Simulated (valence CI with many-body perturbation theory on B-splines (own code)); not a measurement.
**Level structure of Cf26+**

Computed by relativistic CI+MBPT: four valence electrons over a frozen Dirac-Fock core [Xe] 4f14, radial functions for each j: 7 s, 7 p, 8 d, 6 f, 4 g, 1 h, with the one-electron correlation potential Σ1 (screened to all orders), the two-electron term Σ2, the three-electron term Σ3, Breit, model QED; selected single and double excitations, second order for the rest, scaled by the run's own slope (own B-spline code, finite nucleus).

The last digits are not significant, and no measured levels were compared; by estimate large intervals hold to a few tenths of a per cent, small ones and those within an open d or f shell to about a per cent. Only levels of the ground parity were solved; by the run's estimate the other parity begins above the list, which can be wrong where configurations are misplaced.

Levels 1 to 31 of 31, with energies above the lowest level, (5d3/2^4) J=0. "Leading %" is the weight of the configuration and term that name the level; weights of strongly mixed levels are sums over their largest components and can fall short. In the jj column 3d3/2^4 stands for four electrons in 3d with j = 3/2.

| No. | Configuration | Term | J | E (cm⁻¹) | Leading % | g | Second component | Leading jj |
| --- | --- | --- | --- | --- | --- | --- | --- | --- |
| 1 | 5d4 | 3P | 0 | 0 | 60 |  | 27 % 5d4 5D | 5d3/2^4 (98 %) |
| 2 | 5d4 | 5D | 1 | 112940 | 58 | 1.499 | 41 % 5d4 3P | 5d3/2^3 5d5/2 (99 %) |
| 3 | 5d4 | 3F | 4 | 139340 | 28 | 1.069 | 24 % 5d4 3H | 5d3/2^3 5d5/2 (98 %) |
| 4 | 5d4 | 5D | 2 | 142390 | 35 | 1.214 | 18 % 5d4 3D | 5d3/2^3 5d5/2 (94 %) |
| 5 | 5d4 | 3F | 3 | 149140 | 30 | 1.126 | 20 % 5d4 3G | 5d3/2^3 5d5/2 (96 %) |
| 6 | 5d4 | 5D | 0 | 244550 | 66 |  | 22 % 5d4 1S | 5d3/2^2 5d5/2^2 (98 %) |
| 7 | 5d4 | 5D | 2 | 245590 | 52 | 1.283 | 15 % 5d4 3F | 5d3/2^2 5d5/2^2 (95 %) |
| 8 | 5d4 | 3H | 4 | 251760 | 40 | 1.151 | 36 % 5d4 5D | 5d3/2^2 5d5/2^2 (98 %) |
| 9 | 5d4 | 5D | 3 | 253720 | 49 | 1.182 | 31 % 5d4 3G | 5d3/2^2 5d5/2^2 (94 %) |
| 10 | 5d4 | 3H | 5 | 263890 | 67 | 1.086 | 33 % 5d4 3G | 5d3/2^2 5d5/2^2 (100 %) |
| 11 | 5d4 | 3D | 1 | 270860 | 42 | 1.079 | 41 % 5d4 3P | 5d3/2^2 5d5/2^2 (96 %) |
| 12 | 5d4 | 1I | 6 | 271690 | 53 | 1.076 | 47 % 5d4 3H | 5d3/2^2 5d5/2^2 (99 %) |
| 13 | 5d4 | 3F | 3 | 278310 | 45 | 1.072 | 23 % 5d4 3D | 5d3/2^2 5d5/2^2 (98 %) |
| 14 | 5d4 | 3G | 4 | 280810 | 54 | 1.036 | 39 % 5d4 1G | 5d3/2^2 5d5/2^2 (98 %) |
| 15 | 5d4 | 3F | 2 | 282560 | 33 | 1.080 | 29 % 5d4 3D | 5d3/2^2 5d5/2^2 (98 %) |
| 16 | 5d4 | 3F | 2 | 307560 | 51 | 0.983 | 29 % 5d4 3P | 5d3/2^2 5d5/2^2 (97 %) |
| 17 | 5d4 | 3F | 4 | 316340 | 65 | 1.190 | 27 % 5d4 1G | 5d3/2^2 5d5/2^2 (97 %) |
| 18 | 5d4 | 1D | 2 | 339670 | 43 | 1.120 | 29 % 5d4 3P | 5d3/2^2 5d5/2^2 (94 %) |
| 19 | 5d4 | 3P | 0 | 369840 | 56 |  | 44 % 5d4 1S | 5d3/2^2 5d5/2^2 (85 %) |
| 20 | 5d4 | 5D | 4 | 384450 | 38 | 1.170 | 23 % 5d4 3H | 5d3/2 5d5/2^3 (96 %) |
| 21 | 5d4 | 3F | 3 | 386110 | 42 | 1.205 | 30 % 5d4 5D | 5d3/2 5d5/2^3 (97 %) |
| 22 | 5d4 | 3D | 1 | 395860 | 49 | 1.002 | 28 % 5d4 3P | 5d3/2 5d5/2^3 (97 %) |
| 23 | 5d4 | 3G | 5 | 399860 | 67 | 1.143 | 33 % 5d4 3H | 5d3/2 5d5/2^3 (100 %) |
| 24 | 5d4 | 3H | 6 | 402570 | 53 | 1.086 | 47 % 5d4 1I | 5d3/2 5d5/2^3 (99 %) |
| 25 | 5d4 | 3F | 2 | 414260 | 46 | 1.065 | 38 % 5d4 3P | 5d3/2 5d5/2^3 (96 %) |
| 26 | 5d4 | 3D | 3 | 418750 | 36 | 1.091 | 31 % 5d4 1F | 5d3/2 5d5/2^3 (98 %) |
| 27 | 5d4 | 1S | 0 | 433590 | 75 |  | 20 % 5d4 3P | 5d3/2 5d5/2^3 (82 %) |
| 28 | 5d4 | 3P | 1 | 445130 | 88 | 1.413 | 8 % 5d4 3D | 5d3/2 5d5/2^3 (98 %) |
| 29 | 5d4 | 3F | 3 | 446210 | 64 | 1.062 | 32 % 5d4 1F | 5d3/2 5d5/2^3 (99 %) |
| 30 | 5d4 | 1G | 4 | 449500 | 65 | 1.053 | 23 % 5d4 3F | 5d3/2 5d5/2^3 (97 %) |
| 31 | 5d4 | 1D | 2 | 455110 | 60 | 1.123 | 26 % 5d4 3P | 5d3/2 5d5/2^3 (91 %) |

The ionisation energy to 5d3 4F_3/2 of the next ion comes out as 746.28 eV (NIST: 744 ± 4 eV (theoretical)). All 31 levels together are meant to be complete up to 473320 cm⁻¹.

Run time: the calculation behind this took 2.1 min of wall time on one thread of Arm Neoverse N1. The host was shared, so the time is rough.
